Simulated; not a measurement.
The lawrencium ion Lr2+, 101 electrons, occupied as [Rn] 5f14 7s1.

Calculated with a radial shooting solver on a logarithmic mesh with Libxc functionals: non-relativistic Kohn-Sham, exchange-only LDA, spin-polarised, spherical densities, point nucleus; open shells are filled with parallel spins first (spin-orbit coupling, left out, can overturn this in heavy ions); relativity is left out, which matters for an element this heavy.

Energy parts (eV):
total: -912664.99
kinetic: 912664.99
electron-nucleus: -2165441.49
Hartree: 353768.65
exchange: -13657.12

Orbitals (lengths in bohr, moments of r in powers of bohr; <r^-3> diverges for s and p1/2; r(90%) holds 90 % of the orbital's charge):
| orbital | occ. | eigenvalue (eV) | r(90%) | <r^-3> | <r^2> |
|---|---|---|---|---|---|
| 1s up | 1 | -126954.3 | 0.0261 | - | 0.0002876 |
| 1s down | 1 | -126954.3 | 0.0261 | - | 0.0002876 |
| 2s up | 1 | -22536.28 | 0.0935 | - | 0.004378 |
| 2s down | 1 | -22536.28 | 0.0935 | - | 0.004378 |
| 2p up | 3 | -21892.75 | 0.0829 | 40030 | 0.003204 |
| 2p down | 3 | -21892.75 | 0.0829 | 40030 | 0.003204 |
| 3s up | 1 | -5896.098 | 0.219 | - | 0.02593 |
| 3s down | 1 | -5896.096 | 0.219 | - | 0.02593 |
| 3p up | 3 | -5572.069 | 0.212 | 9284 | 0.02351 |
| 3p down | 3 | -5572.066 | 0.212 | 9284 | 0.02351 |
| 3d up | 5 | -4964.539 | 0.189 | 1712 | 0.01759 |
| 3d down | 5 | -4964.536 | 0.189 | 1712 | 0.01759 |
| 4s up | 1 | -1579.567 | 0.448 | - | 0.1121 |
| 4s down | 1 | -1579.561 | 0.448 | - | 0.1121 |
| 4p up | 3 | -1423.795 | 0.450 | 2533 | 0.1112 |
| 4p down | 3 | -1423.789 | 0.450 | 2533 | 0.1112 |
| 4d up | 5 | -1131.107 | 0.449 | 435.7 | 0.1072 |
| 4d down | 5 | -1131.101 | 0.449 | 435.7 | 0.1072 |
| 4f up | 7 | -720.3386 | 0.436 | 119.4 | 0.09443 |
| 4f down | 7 | -720.3334 | 0.436 | 119.4 | 0.09443 |
| 5s up | 1 | -357.2593 | 0.890 | - | 0.4471 |
| 5s down | 1 | -357.2491 | 0.890 | - | 0.4471 |
| 5p up | 3 | -292.5310 | 0.926 | 665.0 | 0.4786 |
| 5p down | 3 | -292.5197 | 0.926 | 665.1 | 0.4786 |
| 5d up | 5 | -176.7343 | 1.02 | 98.38 | 0.5674 |
| 5d down | 5 | -176.7195 | 1.02 | 98.39 | 0.5673 |
| 5f up | 7 | -37.3880 | 1.44 | 16.32 | 1.019 |
| 5f down | 7 | -37.3532 | 1.44 | 16.34 | 1.015 |
| 6s up | 1 | -59.5489 | 2.05 | - | 2.310 |
| 6s down | 1 | -59.4529 | 2.04 | - | 2.297 |
| 6p up | 3 | -41.6200 | 2.34 | 95.70 | 2.931 |
| 6p down | 3 | -41.4413 | 2.31 | 96.79 | 2.887 |
| 7s up | 1 | -15.2072 | 5.02 | - | 13.96 |
| 7s down | 0 | -13.3131 | 5.02 | - | 13.73 |

The highest occupied level is 7s up at -15.207 eV. The spin density at the nucleus is 17.42 e/bohr^3 (1s 0.03, 2s 0.01, 3s 0.00, 4s 0.00, 5s -0.01, 6s -0.47, 7s 17.86). The density falls to 0.001 e/bohr^3 at r = 4.37 bohr. Spin moment in Bohr magnetons: 1.

Cost: the calculation behind this took 0.5 s (wall time) on one thread (processor not recorded).
